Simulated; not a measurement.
Geometry (Å), basis def2-TZVP:
```xyz
6

N      1.15922    -0.50183    -0.15689
Si    -0.34591     0.14842     0.16754
H      1.53848    -0.69262    -1.06987
H     -1.00367    -0.82602     1.05899
H     -1.23644     0.49581    -0.94717
H     -0.08253     1.33809     0.99947
```

Output of a run of the program:

```
WARN dft: RAYON_NUM_THREADS=1 ignored (pool sized by the plan → 1); use --threads N
Functional definition: B3LYP
integrals: 0.02 GiB planned
592 factors; their error is unknown
mean field: 0.27 GiB planned
mean field evaluation 1: about -9425.5979 eV, gradient 4.0e1 eV
mean field evaluation 2: about -9405.3950 eV, gradient 7.0e1 eV
mean field evaluation 4: about -9432.5302 eV, gradient 2.3e0 eV
mean field evaluation 8: about -9432.5690 eV, gradient 3.8e-2 eV
mean field evaluation 16: about -9432.5939 eV, gradient 6.1e-5 eV
mean field -9432.59391929 eV, -346.6414328922 hartree, gradient 2.3e-6 eV, S^2 0.754249; 2 other end points of the search recorded, 0 dependent functions left out
the calculation of the forces begins
reference -9432.59413587 eV, -346.6414408513 hartree; 13, 12 occupied and 79, 80 virtual orbitals, 592 factors
relax step   1: F+E_penalty+E_count = -9432.73668601 eV  Δ(F+E_penalty+E_count) = +0.000e0 eV  max|allowed force component| = 1.564e0 eV/Å  Δτ_max = 0.0000 Å  (71 SCF iters, accepted)
these checks for a lower state are left out or cut short: starts, cluster_reference, orbital_swaps, neighbouring_geometries, increment
integrals: 0.02 GiB planned
592 factors; their error is unknown
mean field: 0.27 GiB planned
mean field evaluation 32: about -9432.6231 eV, gradient 1.5e-2 eV
mean field -9432.64843317 eV, -346.6434362401 hartree, gradient 1.1e-5 eV, S^2 0.754072; 0 other end points of the search recorded, 0 dependent functions left out
the calculation of the forces begins
reference -9432.64865019 eV, -346.6434442155 hartree; 13, 12 occupied and 79, 80 virtual orbitals, 592 factors
relax step   2: F+E_penalty+E_count = -9432.79062446 eV  Δ(F+E_penalty+E_count) = -5.394e-2 eV  max|allowed force component| = 1.028e0 eV/Å  Δτ_max = 0.0390 Å  (37 SCF iters, accepted)
these checks for a lower state are left out or cut short: starts, cluster_reference, orbital_swaps, neighbouring_geometries, increment
integrals: 0.02 GiB planned
592 factors; their error is unknown
mean field: 0.27 GiB planned
mean field -9432.67781792 eV, -346.6445161100 hartree, gradient 1.5e-5 eV, S^2 0.753960; 0 other end points of the search recorded, 0 dependent functions left out
the calculation of the forces begins
reference -9432.67803504 eV, -346.6445240890 hartree; 13, 12 occupied and 79, 80 virtual orbitals, 592 factors
relax step   3: F+E_penalty+E_count = -9432.81954578 eV  Δ(F+E_penalty+E_count) = -2.892e-2 eV  max|allowed force component| = 3.076e-1 eV/Å  Δτ_max = 0.0295 Å  (32 SCF iters, accepted)
these checks for a lower state are left out or cut short: starts, cluster_reference, orbital_swaps, neighbouring_geometries, increment
integrals: 0.02 GiB planned
592 factors; their error is unknown
mean field: 0.27 GiB planned
mean field -9432.68866797 eV, -346.6449148417 hartree, gradient 1.1e-5 eV, S^2 0.753925; 0 other end points of the search recorded, 0 dependent functions left out
the calculation of the forces begins
reference -9432.68888406 eV, -346.6449227831 hartree; 13, 12 occupied and 79, 80 virtual orbitals, 592 factors
relax step   4: F+E_penalty+E_count = -9432.83083932 eV  Δ(F+E_penalty+E_count) = -1.129e-2 eV  max|allowed force component| = 1.932e-1 eV/Å  Δτ_max = 0.0622 Å  (33 SCF iters, accepted)
these checks for a lower state are left out or cut short: starts, cluster_reference, orbital_swaps, neighbouring_geometries, increment
integrals: 0.02 GiB planned
592 factors; their error is unknown
mean field: 0.27 GiB planned
mean field -9432.69202753 eV, -346.6450383036 hartree, gradient 1.1e-5 eV, S^2 0.753849; 0 other end points of the search recorded, 0 dependent functions left out
the calculation of the forces begins
reference -9432.69224392 eV, -346.6450462556 hartree; 13, 12 occupied and 79, 80 virtual orbitals, 592 factors
relax step   5: F+E_penalty+E_count = -9432.83429751 eV  Δ(F+E_penalty+E_count) = -3.458e-3 eV  max|allowed force component| = 5.329e-2 eV/Å  Δτ_max = 0.0435 Å  (34 SCF iters, accepted)
these checks for a lower state are left out or cut short: starts, cluster_reference, orbital_swaps, neighbouring_geometries, increment
integrals: 0.02 GiB planned
592 factors; their error is unknown
[...]
these checks for a lower state are left out or cut short: starts, cluster_reference, orbital_swaps, neighbouring_geometries, increment
integrals: 0.02 GiB planned
592 factors; their error is unknown
mean field: 0.27 GiB planned
mean field -9432.69714255 eV, -346.6452262768 hartree, gradient 2.6e-5 eV, S^2 0.753737; 0 other end points of the search recorded, 0 dependent functions left out
the calculation of the forces begins
reference -9432.69735835 eV, -346.6452342074 hartree; 13, 12 occupied and 79, 80 virtual orbitals, 592 factors
relax step  17: F+E_penalty+E_count = -9432.83975624 eV  Δ(F+E_penalty+E_count) = -8.044e-4 eV  max|allowed force component| = 4.707e-2 eV/Å  Δτ_max = 0.0120 Å  (37 SCF iters, accepted)
these checks for a lower state are left out or cut short: starts, cluster_reference, orbital_swaps, neighbouring_geometries, increment
integrals: 0.02 GiB planned
592 factors; their error is unknown
mean field: 0.27 GiB planned
mean field -9432.69702380 eV, -346.6452219128 hartree, gradient 5.8e-6 eV, S^2 0.753729; 0 other end points of the search recorded, 0 dependent functions left out
the calculation of the forces begins
reference -9432.69723969 eV, -346.6452298468 hartree; 13, 12 occupied and 79, 80 virtual orbitals, 592 factors
relax step  18: F+E_penalty+E_count = -9432.83966719 eV  Δ(F+E_penalty+E_count) = +8.905e-5 eV  max|allowed force component| = 5.656e-2 eV/Å  Δτ_max = 0.0103 Å  (38 SCF iters, rejected (line search))
these checks for a lower state are left out or cut short: starts, cluster_reference, orbital_swaps, neighbouring_geometries, increment
integrals: 0.02 GiB planned
592 factors; their error is unknown
mean field: 0.27 GiB planned
mean field -9432.69732783 eV, -346.6452330857 hartree, gradient 1.4e-5 eV, S^2 0.753738; 0 other end points of the search recorded, 0 dependent functions left out
the calculation of the forces begins
reference -9432.69754363 eV, -346.6452410163 hartree; 13, 12 occupied and 79, 80 virtual orbitals, 592 factors
relax step  19: F+E_penalty+E_count = -9432.83996718 eV  Δ(F+E_penalty+E_count) = -2.109e-4 eV  max|allowed force component| = 2.548e-2 eV/Å  Δτ_max = 0.0049 Å  (32 SCF iters, accepted)
these checks for a lower state are left out or cut short: starts, cluster_reference, orbital_swaps, neighbouring_geometries, increment
integrals: 0.02 GiB planned
592 factors; their error is unknown
mean field: 0.27 GiB planned
mean field evaluation 160: about -9432.6974 eV, gradient 1.9e-3 eV
mean field -9432.69738971 eV, -346.6452353600 hartree, gradient 5.9e-6 eV, S^2 0.753737; 0 other end points of the search recorded, 0 dependent functions left out
the calculation of the forces begins
reference -9432.69760558 eV, -346.6452432930 hartree; 13, 12 occupied and 79, 80 virtual orbitals, 592 factors
relax step  20: F+E_penalty+E_count = -9432.84003840 eV  Δ(F+E_penalty+E_count) = -7.121e-5 eV  max|allowed force component| = 5.020e-3 eV/Å  Δτ_max = 0.0126 Å  (38 SCF iters, accepted)
these checks for a lower state are left out or cut short: starts, cluster_reference, orbital_swaps, neighbouring_geometries, increment
integrals: 0.02 GiB planned
592 factors; their error is unknown
mean field: 0.27 GiB planned
mean field -9432.69736268 eV, -346.6452343667 hartree, gradient 1.9e-5 eV, S^2 0.753738; 0 other end points of the search recorded, 0 dependent functions left out
the calculation of the forces begins
reference -9432.69757856 eV, -346.6452423001 hartree; 13, 12 occupied and 79, 80 virtual orbitals, 592 factors
relax step  21: F+E_penalty+E_count = -9432.84001766 eV  Δ(F+E_penalty+E_count) = +2.074e-5 eV  max|allowed force component| = 1.597e-2 eV/Å  Δτ_max = 0.0062 Å  (32 SCF iters, rejected (line search))
these checks for a lower state are left out or cut short: starts, cluster_reference, orbital_swaps, neighbouring_geometries, increment
integrals: 0.02 GiB planned
592 factors; their error is unknown
mean field: 0.27 GiB planned
mean field -9432.69739659 eV, -346.6452356127 hartree, gradient 1.6e-5 eV, S^2 0.753736; 0 other end points of the search recorded, 0 dependent functions left out
the calculation of the forces begins
reference -9432.69761246 eV, -346.6452435460 hartree; 13, 12 occupied and 79, 80 virtual orbitals, 592 factors
relax step  22: F+E_penalty+E_count = -9432.84004609 eV  Δ(F+E_penalty+E_count) = -7.699e-6 eV  max|allowed force component| = 1.958e-3 eV/Å  Δτ_max = 0.0030 Å  (30 SCF iters, accepted)
these checks for a lower state are left out or cut short: starts, cluster_reference, orbital_swaps, neighbouring_geometries, increment
integrals: 0.02 GiB planned
592 factors; their error is unknown
mean field: 0.27 GiB planned
mean field -9432.69739965 eV, -346.6452357254 hartree, gradient 2.2e-5 eV, S^2 0.753733; 0 other end points of the search recorded, 0 dependent functions left out
the calculation of the forces begins
reference -9432.69761555 eV, -346.6452436593 hartree; 13, 12 occupied and 79, 80 virtual orbitals, 592 factors
relax step  23: F+E_penalty+E_count = -9432.84005275 eV  Δ(F+E_penalty+E_count) = -6.651e-6 eV  max|allowed force component| = 6.806e-3 eV/Å  Δτ_max = 0.0068 Å  (37 SCF iters, accepted)
these checks for a lower state are left out or cut short: starts, cluster_reference, orbital_swaps, neighbouring_geometries, increment
integrals: 0.02 GiB planned
592 factors; their error is unknown
mean field: 0.27 GiB planned
mean field -9432.69740039 eV, -346.6452357523 hartree, gradient 1.6e-5 eV, S^2 0.753732; 0 other end points of the search recorded, 0 dependent functions left out
the calculation of the forces begins
reference -9432.69761628 eV, -346.6452436863 hartree; 13, 12 occupied and 79, 80 virtual orbitals, 592 factors
relax step  24: F+E_penalty+E_count = -9432.84005599 eV  Δ(F+E_penalty+E_count) = -3.247e-6 eV  max|allowed force component| = 6.303e-3 eV/Å  Δτ_max = 0.0026 Å  (30 SCF iters, accepted)
these checks for a lower state are left out or cut short: starts, cluster_reference, orbital_swaps, neighbouring_geometries, increment
integrals: 0.02 GiB planned
592 factors; their error is unknown
mean field: 0.27 GiB planned
mean field evaluation 192: about -9432.6973 eV, gradient 1.4e-1 eV
mean field -9432.69739549 eV, -346.6452355725 hartree, gradient 5.9e-6 eV, S^2 0.753725; 0 other end points of the search recorded, 0 dependent functions left out
the calculation of the forces begins
reference -9432.69761137 eV, -346.6452435059 hartree; 13, 12 occupied and 79, 80 virtual orbitals, 592 factors
relax step  25: F+E_penalty+E_count = -9432.84006311 eV  Δ(F+E_penalty+E_count) = -7.113e-6 eV  max|allowed force component| = 7.389e-3 eV/Å  Δτ_max = 0.0098 Å  (38 SCF iters, accepted)
these checks for a lower state are left out or cut short: starts, cluster_reference, orbital_swaps, neighbouring_geometries, increment
integrals: 0.02 GiB planned
592 factors; their error is unknown
mean field: 0.27 GiB planned
mean field -9432.69739425 eV, -346.6452355268 hartree, gradient 1.1e-5 eV, S^2 0.753725; 0 other end points of the search recorded, 0 dependent functions left out
the calculation of the forces begins
reference -9432.69761014 eV, -346.6452434606 hartree; 13, 12 occupied and 79, 80 virtual orbitals, 592 factors
relax step  26: F+E_penalty+E_count = -9432.84006396 eV  Δ(F+E_penalty+E_count) = -8.495e-7 eV  max|allowed force component| = 4.514e-3 eV/Å  Δτ_max = 0.0012 Å  (30 SCF iters, accepted)
these checks for a lower state are left out or cut short: starts, cluster_reference, orbital_swaps, neighbouring_geometries, increment
integrals: 0.02 GiB planned
592 factors; their error is unknown
mean field: 0.27 GiB planned
mean field -9432.69739432 eV, -346.6452355293 hartree, gradient 1.2e-5 eV, S^2 0.753723; 0 other end points of the search recorded, 0 dependent functions left out
the calculation of the forces begins
reference -9432.69761021 eV, -346.6452434632 hartree; 13, 12 occupied and 79, 80 virtual orbitals, 592 factors
relax step  27: F+E_penalty+E_count = -9432.84006444 eV  Δ(F+E_penalty+E_count) = -4.830e-7 eV  max|allowed force component| = 3.870e-3 eV/Å  Δτ_max = 0.0011 Å  (30 SCF iters, accepted)
these checks for a lower state are left out or cut short: starts, cluster_reference, orbital_swaps, neighbouring_geometries, increment
integrals: 0.02 GiB planned
592 factors; their error is unknown
mean field: 0.27 GiB planned
mean field -9432.69739407 eV, -346.6452355201 hartree, gradient 1.6e-5 eV, S^2 0.753723; 0 other end points of the search recorded, 0 dependent functions left out
the calculation of the forces begins
reference -9432.69760997 eV, -346.6452434541 hartree; 13, 12 occupied and 79, 80 virtual orbitals, 592 factors
relax step  28: F+E_penalty+E_count = -9432.84006500 eV  Δ(F+E_penalty+E_count) = -5.589e-7 eV  max|allowed force component| = 1.120e-3 eV/Å  Δτ_max = 0.0007 Å  (27 SCF iters, accepted)
integrals: 0.02 GiB planned
592 factors; their error is unknown
mean field: 0.27 GiB planned
mean field evaluation 224: about -9432.6726 eV, gradient 2.9e-2 eV
mean field -9432.69739407 eV, -346.6452355201 hartree, gradient 1.6e-5 eV, S^2 0.753723; 3 other end points of the search recorded, 0 dependent functions left out
the calculation of the forces begins
reference -9432.69760997 eV, -346.6452434541 hartree; 13, 12 occupied and 79, 80 virtual orbitals, 592 factors
Total energy: -9432.84028089 eV, -346.6504865140 hartree
Atom 0 at     1.313884    -0.269525    -0.261869 Å, force     0.000872     0.000668     0.000511 eV/Å
Atom 1 at    -0.304659     0.212346     0.213983 Å, force    -0.000569    -0.001120    -0.001051 eV/Å
Atom 2 at     1.318171    -0.992119    -0.986402 Å, force    -0.000462     0.000067     0.000191 eV/Å
Atom 3 at    -0.933584    -0.919997     0.945385 Å, force    -0.000218     0.000256    -0.000155 eV/Å
Atom 4 at    -1.148979     0.544500    -0.963705 Å, force    -0.000316    -0.000053     0.000331 eV/Å
Atom 5 at    -0.215676     1.386648     1.104672 Å, force     0.000693     0.000181     0.000173 eV/Å
Dipole moment:    -0.211328    -0.143713    -0.151229 e Å
```

Task: Write an input that produces this run.

Result: This is not unique; one that fits is 
Input:
```yaml
crystal:
  periodic: [false, false, false]
  atoms:
    - {symbol: N, position_ang: [1.15922014, -0.50182738, -0.15689327]}
    - {symbol: Si, position_ang: [-0.34590592, 0.14842281, 0.16754046]}
    - {symbol: H, position_ang: [1.53848166, -0.69262235, -1.06987433]}
    - {symbol: H, position_ang: [-1.00366599, -0.82602344, 1.05899013]}
    - {symbol: H, position_ang: [-1.23643911, 0.49581436, -0.94716760]}
    - {symbol: H, position_ang: [-0.08253373, 1.33809021, 0.99946854]}
basis:
  gaussian:
    orbitals: def2-TZVP
hamiltonian:
  xc: b3lyp
  dispersion: d3bj
magnetization: {spin_polarized: true, initial_magnetization: 1}
relax: {f_tol: 0.002, max_steps: 150}
```
